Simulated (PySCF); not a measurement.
Screening by computed properties: pick the candidate that meets the target.

All species are isolated and taken at one optimised geometry, non-relativistic unless stated. Electronic properties by PySCF.

The conformers computed, where there is a choice (atom-mapped SMILES and torsion angles):
- `[O:1]=[CH:2][Si@@H:3]([SiH2:4])[O:5][SiH3:6]`: O1–C2–Si3–Si4 70°
- `[CH3:1][CH:2]([CH3:3])[CH:4]1[CH:5][CH+:6]1`: C1–C2–C4–C5 56°
- `[CH2:1][C:2](=[CH2:3])[C:4]([CH2:5])=[CH2:6]`: C1–C2–C4–C5 129°
- `[CH3:1][C@@H:2]([CH:3][Cl:4])[CH2:5][Cl:6]`: C1–C2–C3–Cl4 -159°, C1–C2–C5–Cl6 66°
- `[CH3:1][Si:2]([CH3:3])([CH3:4])[Si:5][F:6]`: C1–Si2–Si5–F6 61°

**Question.** Wanted: isotropic g value between 2.0024 and 2.003 (unrestricted B3LYP/pcH-1, mean-field spin–orbit) and smallest rotational constant above 1 GHz (GFN2-xTB), at GFN2-xTB geometries. Which candidate meets both?
A. `C[C@H](CCl)[CH]Cl` [radical]
B. `CC(C)C1[CH][CH+]1` [radical]
C. `C(C(=C)[CH2])(=C)[CH2]` [triplet]
D. `C[Si](C)(C)[Si]F` [triplet]
E. `O=C[Si@@H]([SiH2])O[SiH3]` [radical]

**Answer.** C. Computed values:
```csv
species,isotropic g value,smallest rotational constant
C[Si](C)(C)[Si]F [triplet],2.00210,1.314 GHz
C(C(=C)[CH2])(=C)[CH2] [triplet],2.00262,2.365 GHz
CC(C)C1[CH][CH+]1 [radical],2.00349,2.181 GHz
O=C[Si@@H]([SiH2])O[SiH3] [radical],2.00462,0.810 GHz
C[C@H](CCl)[CH]Cl [radical],2.00619,0.882 GHz
```

Run times: 5 timed runs behind this (inputs of 13 to 16 atoms) took 39 s to 2.2 min of wall time each (median 47 s), on one thread of various Arm Neoverse and Intel Xeon processors. The hosts were shared, so the times are rough.
